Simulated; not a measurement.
A set of 12 reactions (ligand exchange), with CCSD(T)/CBS values in kJ/mol:

| reaction | ΔE |
| --- | --- |
| `OCB[SiH3]` + `[CH3][Al]([F])[SH]` → `[CH3][Al]([F])[S][SiH3]` + `BCO` | -79.0 |
| `C[SiH]([AlH2])N[SiH3]` + `[OH][GaH2]` → `[SiH3][O][GaH2]` + `C[SiH](N)[AlH2]` | -25.4 |
| `F[SiH2]N[SiH](F)F` + `[BH2][GeH2][OH]` → `[BH2][GeH2][O][SiH2]F` + `N[SiH](F)F` | -52.0 |
| `O/C=[C](\[AlH2])[SiH3]` + `N=[C](O)[GaH2]` → `O/[C]([GaH2])=N/[SiH3]` + `O/C=[CH]\[AlH2]` | -47.7 |
| `O[BH][AlH][F]` + `O[SiH2][SiH3]` → `OBO[SiH2][SiH3]` + `[F][AlH2]` | -179.7 |
| `OBB[SiH3]` + `N=C([SiH3])S` → `N=C([SiH3])S[SiH3]` + `BBO` | -57.1 |
| `C[SiH]([AlH2])N[SiH3]` + `C[SiH2]N` → `C[SiH2][NH][AlH2]` + `C[SiH2]N[SiH3]` | -106.1 |
| `[CH3][AlH][BH]O` + `FCS` → `[CH3][AlH][S]CF` + `BO` | -165.3 |
| `[SiH3][S][GaH][SiH3]` + `C#C[SiH2]S` → `C#C[SiH2]S[SiH3]` + `[SiH3][GaH][SH]` | -5.0 |
| `[F][Sn]([F])([F])[SH]` + H₂Se → `[F][Sn]([F])([F])[SeH]` + H₂S | -21.9 |
| `C[SiH2]CBr` + `CC(=O)O` → `C[SiH2]OC(C)=O` + `CBr` | -88.9 |
| `N[SiH2]P` + `[SeH][SiH2][SeH]` → `P[Se][SiH2][SeH]` + `N[SiH3]` | 1.1 |

Isolated molecules relaxed with PBE0-D4/def2-TZVP; ΔE leaves out vibrations. CBS: MP2 limit from def2 TZ/QZ plus the TZ coupled-cluster correction, frozen cores. This one scheme is used for every species. Double bonds are as drawn, so ΔE can hold a change between cis and trans. Functionals use def2-TZVPP. B3LYP here is the variant with VWN-RPA as its local correlation; programs differ in this. def2 core potentials past Kr. For Br, Ga, Ge, Se, Sn outer-core shells are correlated without core-valence functions, which leaves a few kJ/mol of doubt a bond. Scalar relativity is left out up to krypton. Each species was taken in one conformer, which may not be the lowest. Close contacts that the SMILES don't draw, and that count in the energies: O···B 1.68 Å in `BCO`; H···Al 2.00 Å in `C[SiH]([AlH2])N[SiH3]`.

(1) Give the mean, mean absolute and largest difference (level minus CCSD(T)/CBS, kJ/mol) for: PBE0-D4, B3LYP-D4, ωB97M-V, B2PLYP, PBE, r2SCAN, PBE0, B3LYP, HF/def2-TZVPP, MP2/def2-TZVPP, CCSD/def2-TZVPP, HF/def2-QZVPP, HF/CBS(def2), MP2/CBS(def2). (Estimate.)

The largest T1 diagnostic in the set is 0.015, for `[OH][GaH2]` (customary mark 0.02).

CCSD(T)/CBS is a level of theory with its own doubt, and the functionals carry their triple-zeta basis error, so these figures describe this set and don't rank the functionals.

Results:

(1) Computed: 
```csv
level,mean,mean absolute,largest
PBE0-D4,5.4,5.7,20.6
B3LYP-D4,-0.3,2.1,8.5
ωB97M-V,-0.5,1.6,-4.8
B2PLYP,-1.8,3.3,-9.3
PBE,8.9,9.0,22.8
r2SCAN,1.1,2.8,7.1
PBE0,6.0,6.0,17.9
B3LYP,0.8,5.0,14.5
HF/def2-TZVPP,-7.1,12.8,-35.9
MP2/def2-TZVPP,-4.6,5.0,-15.1
CCSD/def2-TZVPP,0.0,3.5,-7.4
HF/def2-QZVPP,-7.5,13.2,-36.4
HF/CBS(def2),-7.5,13.3,-36.5
MP2/CBS(def2),-4.9,5.0,-14.9
```

Wall-clock times of runs on species here (3 to 15 atoms): PBE0-D4/def2-TZVPP single point (47 runs), 0.25 to 19 s each on 2 to 4 threads, plus one NVIDIA H100 GPU for 2 of the runs; B97M-V/def2-TZVPP single point (36 runs), 0.55 to 33 s each on 2 to 4 threads; CCSD(T)/def2-QZVPP single point (7 runs), 4.2 to 49 s each on 2 to 4 threads, plus one NVIDIA H100 GPU for 2 of the runs; MP2/def2-QZVPP single point (40 runs), 4.5 to 74 s each on 2 to 4 threads, plus one NVIDIA H100 GPU for 2 of the runs; PBE0-D4/def2-TZVP relaxation (47 runs), 0.6 s to 4.4 min each on 2 to 4 threads, plus one NVIDIA H100 GPU for 2 of the runs; PBE0-D4/def2-TZVP vibrational analysis (36 runs), 2.9 s to 7.7 min each on 2 to 4 threads. They ran on various AMD EPYC, Arm Neoverse and Intel Xeon processors (where recorded). Some hosts and some GPUs were shared, and the program was a development build.
